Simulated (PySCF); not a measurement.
Finite-field polarisability of S+ (sulfur, charge +1)

[Ne] 3s2 3p3, high-spin 4S determinant. All numbers are calculated (PySCF 2.14, no relativity, point nucleus, in dyall-acv3z). Frozen: [Ne]. Energy changes in a uniform field (μhartree):

| axis | F (au) | HF | MP2 | CCSD | CCSD(T) |
| --- | --- | --- | --- | --- | --- |
| x | 0.0043 | -100.911 | -97.797 | -97.559 | -97.496 |
| x | 0.0086 | -403.721 | -391.274 | -390.318 | -390.069 |

Derive α along x at CCSD(T) from the two fields.

With ΔE = −αF²/2 − γF⁴/24, α = −(16 ΔE(F) − ΔE(2F))/(6F²) = 10.55 bohr³.

And the mean polarisability at each level?

HF 10.91, MP2 10.58, CCSD 10.55, CCSD(T) 10.55 bohr³.
